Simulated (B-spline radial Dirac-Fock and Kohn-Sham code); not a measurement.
X-ray form factors of uranium in several charge states

The computed values come from a radial B-spline solver: Dirac-Fock orbitals of the configuration average with a finite nucleus.

Configurations: U²⁸⁺ [Kr] 4d10 4f14 5s2 5p2; U²⁹⁺ [Kr] 4d10 4f14 5s2 5p1; U³⁰⁺ [Kr] 4d10 4f14 5s2. The first column is f₀ of U²⁸⁺, the others are differences from it.

```tsv
s (Å⁻¹)	U²⁸⁺	Δ U²⁹⁺	Δ U³⁰⁺
0	64.000	-1.000	-2.000
0.1	63.512	-0.961	-1.923
0.2	62.090	-0.851	-1.705
0.3	59.847	-0.688	-1.383
0.4	56.954	-0.501	-1.011
0.5	53.607	-0.316	-0.642
0.7	46.323	-0.035	-0.077
0.9	39.250	+0.079	+0.155
1.1	33.068	+0.067	+0.137
1.4	25.850	-0.010	-0.019
```
